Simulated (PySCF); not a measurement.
# Electron correlation in Ra⁵²⁺ (radium, charge +52)

Starting occupation: [Kr]. Calculation: PySCF 2.14, in an even-tempered Gaussian basis (18 s from 3.4 bohr⁻², ratio 2.6; 16 p from 4.4 bohr⁻², ratio 2.6; 11 d from 4.4 bohr⁻², ratio 2.6; 5 f from 4.6 bohr⁻², ratio 2.8); X2C-1e with screened-nucleus spin-orbit coupling, Gaussian nucleus. Frozen: [Ar] 3d10; 8 electrons correlated; the 114 highest virtual spinors left out.

MP2 pair energies summed by pair of shells (mhartree):

```csv
pair,energy,share (%)
4p3/2-4p3/2,-134.27,40.7
4p1/2-4p3/2,-107.97,32.8
4p3/2-4s1/2,-32.12,9.7
4p1/2-4p1/2,-27.42,8.3
4p1/2-4s1/2,-16.22,4.9
4s1/2-4s1/2,-11.51,3.5
```

Total MP2 correlation energy: -329.51 mhartree.

The virtual space was cut to 74 spinors, which keep -325.48 of the -329.51 mhartree of MP2 correlation.

| level | correlation energy (mhartree) |
| --- | --- |
| CCSD | -344.64 |
| (T) | -1.72 |
| CCSD(T) | -346.36 |

Diagnostics: T1 = 0.00011, largest double amplitude 0.031.

Is a single reference adequate?

Yes: T1 lies below 0.03 and no double amplitude reaches 0.07.

At this charge the one-electron X2C treatment keeps the bare 1/r₁₂, with no two-electron picture change or Breit term. The effect here is smaller than on the frozen 1s shell.
